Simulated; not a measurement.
Input:

```yaml
crystal:
  periodic: [false, false, false]
  atoms:
    - { symbol: B, position_ang: [-0.9054, -0.2027, 0.2999] }
    - { symbol: O, position_ang: [-1.214, 1.3173, -0.5108] }
    - { symbol: O, position_ang: [-0.9099, -1.209, -0.6206] }
    - { symbol: O, position_ang: [-1.5486, -0.3075, 1.486] }
    - { symbol: H, position_ang: [0.009, 1.328, -0.1437] }
    - { symbol: O, position_ang: [0.7002, 0.4681, 0.4998] }
    - { symbol: C, position_ang: [1.7684, -0.1298, -0.1939] }
    - { symbol: H, position_ang: [-1.2408, 1.1243, -1.4474] }
    - { symbol: H, position_ang: [-1.3649, -1.9884, -0.3071] }
    - { symbol: H, position_ang: [-1.4652, 0.4597, 2.046] }
    - { symbol: H, position_ang: [2.5652, -0.3461, 0.5221] }
    - { symbol: H, position_ang: [1.4488, -1.06, -0.6701] }
    - { symbol: H, position_ang: [2.1573, 0.5461, -0.9601] }
basis:
  gaussian: { orbitals: def2-SVP }
hamiltonian:
  xc: r2scan
  dispersion: d4
relax:
  f_tol: 0.15
  max_steps: 25
  restrain:
    - { distance: [0, 5], at: 2.8, k: 30.0 }
    - { distance: [4, 1], at: 2.27, k: 30.0 }
    - { distance: [0, 1], at: 1.5, k: 30.0 }
    - { distance: [4, 5], at: 0.97, k: 30.0 }
```

Run as:

```bash
$ dft run input.yaml --threads 4 --pin off --max-ram 5120MiB --backend cpu --events-out ev --progress --plain --runs-dir out
```

Hardware: 4 threads of Arm Neoverse N1, on a shared host.

Question: Roughly how long does this run take, and how much memory?

Answer: 32 s, with a peak of 0.18 GiB, for 8 ionic steps.
